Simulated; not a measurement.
A set of 12 reactions (hydrogenolysis), with CCSD(T)/CBS values in kJ/mol:

| reaction | ΔE |
| --- | --- |
| `O=C1OC1[SiH3]` + H₂ → `O=C1CO1` + SiH₄ | -25.0 |
| `C[O][In]([OH])[OH]` + H₂ → `[OH][InH][OH]` + CH₃OH | -7.4 |
| `FB[SiH2]Cl` + H₂ → `B[SiH2]Cl` + H–F | 113.6 |
| `FB1CS1` + H₂ → `B1CS1` + H–F | 85.4 |
| `CCCCCCCCCCO` + H₂ → `CCCCO` + `CCCCCC` | -59.3 |
| `[SiH3]O[SiH2]S` + H₂ → `[SiH3]O[SiH3]` + H₂S | 51.1 |
| `O=CO[SiH2]F` + H₂ → `O=CO[SiH3]` + H–F | 122.9 |
| `[CH3][GeH2][CH]=O` + H₂ → `O=[CH][GeH3]` + CH₄ | -31.2 |
| `C/C(BN)=C\F` + H₂ → `B/C(C)=C/F` + NH₃ | 113.3 |
| `[SiH3]/C=[CH]\[GaH2]` + H₂ → `C=C[SiH3]` + `[GaH3]` | -15.4 |
| `C[C](=S)[GeH3]` + H₂ → `S=[CH][GeH3]` + CH₄ | -43.8 |
| `O[Si](O)([SiH3])O[SiH3]` + H₂ → `O[SiH]([SiH3])O[SiH3]` + H₂O | 101.8 |

Computed with an electronic-structure code on PBE0-D4/def2-TZVP structures; ΔE is electronic, products minus reactants. CCSD(T)/CBS adds triple-zeta CCSD(T) − MP2 to the extrapolated MP2 energy (def2 sets, frozen cores). This one scheme is used for every species. Double bonds are as drawn, so ΔE can hold a change between cis and trans. Functionals use def2-TZVPP. B3LYP here is the variant with VWN-RPA as its local correlation; programs differ in this. Elements past krypton have def2 core potentials. For Ga, Ge, In outer-core shells are correlated without core-valence functions, which leaves a few kJ/mol of doubt a bond. Scalar relativity is left out up to krypton. One conformer a species, not always the lowest.

**Question.** Give the mean, mean absolute and largest difference (level minus CCSD(T)/CBS, kJ/mol) for: PBE-D4, r2SCAN-D4, PBE0-D4, ωB97X-V, ωB97M-V, B2PLYP, r2SCAN, B3LYP, HF/def2-TZVPP, CCSD/def2-TZVPP, CCSD(T)/def2-TZVPP, HF/def2-QZVPP, MP2/CBS(def2), CCSD/CBS(def2). (Best estimate.)

**Answer.** The calculation gave: 
```tsv
level	mean	mean absolute	largest
PBE-D4	1.6	5.1	10.7
r2SCAN-D4	3.8	5.9	15.5
PBE0-D4	-2.4	4.7	-14.1
ωB97X-V	-1.7	4.5	-12.1
ωB97M-V	-0.4	4.8	-11.2
B2PLYP	-3.6	7.1	-15.2
r2SCAN	2.2	6.2	15.2
B3LYP	-8.5	11.9	-26.0
HF/def2-TZVPP	-19.4	20.5	-48.4
CCSD/def2-TZVPP	-5.7	6.0	-11.5
CCSD(T)/def2-TZVPP	-1.3	2.4	-5.1
HF/def2-QZVPP	-19.3	20.9	-49.4
MP2/CBS(def2)	5.3	5.3	8.9
CCSD/CBS(def2)	-4.4	4.4	-8.0
```

The largest T1 diagnostic in the set is 0.017, for `[OH][InH][OH]` (customary mark 0.02).

CCSD(T)/CBS is a level of theory with its own doubt, and the functionals carry their triple-zeta basis error, so these figures describe this set and don't rank the functionals.

Wall-clock times of runs on species here (2 to 33 atoms): PBE-D4/def2-TZVPP single point (34 runs), 0.1 to 7.5 s each on 2 to 10 threads, plus one NVIDIA H100 GPU for 3 of the runs; B97M-V/def2-TZVPP single point (28 runs), 0.15 to 22 s each on 2 to 10 threads, plus one NVIDIA H100 GPU for one of the runs; MP2/def2-QZVPP single point (23 runs), 4.1 to 39 s each on 2 to 10 threads, plus one NVIDIA H100 GPU for 5 of the runs; PBE0-D4/def2-TZVP vibrational analysis (27 runs), 0.15 s to 3.7 min each on 2 to 4 threads, plus one NVIDIA H100 GPU for one of the runs. They ran on various AMD EPYC, Arm Neoverse and Intel Xeon processors (where recorded). Some hosts and some GPUs were shared, so the times are rough. The program was a development build.
